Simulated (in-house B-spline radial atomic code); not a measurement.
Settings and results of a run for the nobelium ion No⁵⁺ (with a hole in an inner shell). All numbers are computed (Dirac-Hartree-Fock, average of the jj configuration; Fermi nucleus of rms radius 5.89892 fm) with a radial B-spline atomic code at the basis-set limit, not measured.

In the input, a minus or plus after the letter marks the j = l - 1/2 or j = l + 1/2 subshell.

Command:
```bash
python run_scf.py task.json out
```
Settings (nuclear radius in fm, mass in u):
```
Z                102
configuration    1s2 2s2 2p6 3s2 3p6 3d10 4s2 4p-2 4p+3 4d10 4f14 5s2 5p6 5d10 5f12 6s2 6p6
hamiltonian      dirac
method           hf
spin_polarised   False
nucleus          fermi
rms_radius       5.89892
atomic_mass      259.101
speed_of_light   137.035999084
```

Output (hartree, bohr):
```
 radial grid: 70 intervals, B-splines of order 8, outer radius 33.6842 bohr

 iter        energy (Eh)    residual
    1      -36644.556990    2.63e+00
    2      -36667.079044    8.69e-01
    3      -36680.422932    2.36e-01
    4      -36681.187723    7.76e-02
    5      -36681.262807    1.92e-02
    6      -36681.270206    8.59e-03
    7      -36681.271271    9.81e-04
    8      -36681.271310    3.38e-04
    9      -36681.271312    1.16e-05
   10      -36681.271312    1.45e-06
   11      -36681.271312    5.35e-08

 total energy                    -36681.27131
 kinetic                           47884.4212
 electron-nucleus                 -97200.9918
 electron-electron                 12635.2993

 first-order corrections (not in the total)
   Gaunt                            61.4994
   retardation                      -6.3751
   frequency dependence             -1.6366
   self-energy                      53.9839
   Uehling                         -16.0292
   Wichmann-Kroll                    0.9475
   recoil                            0.0415

 orbital      occ     eigenvalue          <r>       <r^2>       <1/r>       r_max    small
 1s1/2      2.000     -5530.9818    0.0116196 0.000192857     149.407    0.006638  1.63e-01
 2s1/2      2.000     -1086.8818    0.0478229  0.00278702     38.7746     0.04112  3.92e-02
 2p1/2      2.000     -1051.4994    0.0381002  0.00187104     38.8136     0.02836  3.95e-02
 2p3/2      4.000      -812.8065    0.0497578  0.00302238     25.7019     0.03865  3.18e-02
 3s1/2      2.000      -289.2015      0.12522   0.0181265     13.9061      0.1169  1.37e-02
 3p1/2      2.000      -272.9497     0.116902   0.0161026     13.8274      0.1074  1.37e-02
 3p3/2      4.000      -215.9336     0.137754   0.0221155     10.3447      0.1276  1.14e-02
 3d3/2      4.000      -190.9778      0.11811   0.0163843     10.2363     0.09734  1.13e-02
 3d5/2      6.000      -180.2612     0.124029   0.0179404     9.61875      0.1025  1.07e-02
 4s1/2      2.000       -81.9253     0.269298   0.0820291     5.96532      0.2588  5.17e-03
 4p1/2      2.000       -74.4637     0.266084   0.0807495       5.858      0.2539  5.07e-03
 4p3/2      3.000       -58.6487     0.305188    0.105999     4.68774      0.2913  4.23e-03
 4d3/2      4.000       -46.6822     0.297131    0.101689     4.52346      0.2775  4.02e-03
 4d5/2      6.000       -43.7625     0.308054    0.109079      4.3053      0.2877  3.82e-03
 4f5/2      6.000       -28.1867     0.289579   0.0971117     4.06367      0.2392  3.46e-03
 4f7/2      8.000       -27.3682     0.294678    0.100414     3.98306      0.2436  3.38e-03
 5s1/2      2.000       -21.7750     0.546051    0.333334     2.69938      0.5239  1.79e-03
 5p1/2      2.000       -18.5003     0.560877    0.353331      2.5918      0.5332  1.69e-03
 5p3/2      4.000       -14.2696     0.637263    0.456503     2.17207      0.6052  1.41e-03
 5d3/2      4.000        -9.3883     0.691798    0.543129     1.94206      0.6355  1.16e-03
 5d5/2      6.000        -8.7361     0.718107    0.584983     1.85404      0.6582  1.09e-03
 5f5/2      5.143        -3.1739     0.906857    0.967107     1.43665      0.7478  6.93e-04
 5f7/2      6.857        -3.0639     0.928939     1.01573      1.4001      0.7625  6.64e-04
 6s1/2      2.000        -5.2107      1.17185     1.53154     1.15891       1.084  4.69e-04
 6p1/2      2.000        -4.0575      1.26385     1.78721     1.06425       1.154  4.07e-04
 6p3/2      4.000        -3.2359      1.47344     2.42355    0.880416       1.339  3.01e-04
```

Run time, properties included: 2.7 s on 1 thread of Arm Neoverse N1, with other jobs on the host.

For the Dirac Hamiltonian the kinetic term is c α·p + (β - 1)c².
